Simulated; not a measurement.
Consider the homolysis of the Ga–S bond: `C[O][GaH][SH]` → `C[O][GaH]`• + `[SH]`•.

Calculated with an electronic-structure code (gas phase, PBE0-D4/def2-TZVP geometries, no zero-point term in ΔE). CCSD(T)/CBS adds triple-zeta CCSD(T) − MP2 to the extrapolated MP2 energy (def2 sets, frozen cores). This one scheme is used for every species. DFT in def2-TZVPP. B3LYP here is the variant with VWN-RPA as its local correlation; programs differ in this. HSE06 is defined as in plane-wave codes. No spin–orbit coupling; open shells (•) take unrestricted orbitals. For Ga outer-core shells are correlated without core-valence functions, which leaves a few kJ/mol of doubt a bond. Scalar relativity is left out up to krypton. Each species was taken in one conformer, which may not be the lowest.

`C[O][GaH][SH]`:

Z-matrix (Å, degrees):
```
C
O 1 1.402
H 1 1.098 2 112.4
H 1 1.094 2 108.5 3 118.9
H 1 1.098 2 112.4 3 -122.2
Ga 2 1.780 1 124.3 3 61.2
S 6 2.200 2 117.7 1 -0.1
H 6 1.547 2 118.2 1 180.0
H 7 1.344 6 93.8 2 0.0
```

`C[O][GaH]`•:

Z-matrix (Å, degrees):
```
C
O 1 1.401
H 1 1.096 2 109.9
H 1 1.097 2 113.2 3 120.7
H 1 1.096 2 109.9 3 -118.6
Ga 2 1.791 1 128.8 3 -120.8
H 6 1.601 2 112.5 1 -179.9
```

`[SH]`•:

Cartesian coordinates in Å:
```
S -0.515 -0.388 -0.191
H 0.515 0.388 0.191
```

```
             level  ΔE (kcal/mol)  difference from CCSD(T)/CBS
           BLYP-D4           82.0                         -9.9
           PBE0-D4           87.7                         -4.2
          B3LYP-D4           84.0                         -7.9
          HSE06-D4           87.7                         -4.2
           ωB97X-V           89.9                         -2.0
          PBE-QIDH           89.7                         -2.2
               PBE           85.3                         -6.6
            r2SCAN           85.9                         -6.0
           r2SCANh           85.6                         -6.3
         CAM-B3LYP           83.3                         -8.6
  CCSD(T)/def2-SVP           83.6                         -8.3
    MP2/def2-TZVPP           92.1                          0.2
   CCSD/def2-TZVPP           85.7                         -6.2
CCSD(T)/def2-TZVPP           88.0                         -3.9
     HF/def2-QZVPP           62.6                        -29.3
    CCSD/CBS(def2)           89.6                         -2.3
       CCSD(T)/CBS           91.9                            0
```

Largest T1 diagnostic among the species: 0.018.

The D4 term adds +3.2 kcal/mol with B3LYP and +1.8 kcal/mol with PBE0; it sums over pairs of atoms, weighted by their polarisabilities, and B3LYP, whose exchange is more repulsive, gets the larger term. At CCSD(T), def2-SVP lies −8.3 kcal/mol from the extrapolated value and def2-TZVPP −3.9 kcal/mol: correlation converges slowly with the basis, and small sets miss more of it in the bonded molecule than in its fragments. Leaving LDA and LC-ωPBE aside and taking each functional with its dispersion term where it has one, the values spread over 7.9 kcal/mol, from BLYP-D4 to ωB97X-V. LDA lies +14.6 kcal/mol from PBE without D4, its usual overbinding.

CCSD(T)/CBS has its own doubt, a few kJ/mol and more with outer-core shells, so smaller differences from it don't rank the levels.

Wall times of runs on species here (2 to 9 atoms): BLYP-D4/def2-TZVPP single point (3 runs), 0.81 to 2 s each on 2 to 4 threads; PBE0-D4/def2-TZVPP single point (3 runs), 1 to 3 s each on 2 to 4 threads; CCSD(T)/def2-QZVPP single point, 5.5 s on 2 threads; wB97X-V/def2-TZVPP single point (3 runs), 1.3 to 7.5 s each on 2 to 4 threads; PBE0-D4/def2-TZVP vibrational analysis (3 runs), 3.9 s to 2.3 min each on 2 to 4 threads; CCSD(T)/def2-TZVPP single point (3 runs), 1.4 s to 2.1 min each on 2 to 4 threads. The processor was AMD EPYC 7R13 (where recorded). Some hosts were shared, so the times are rough. The program was a development build.
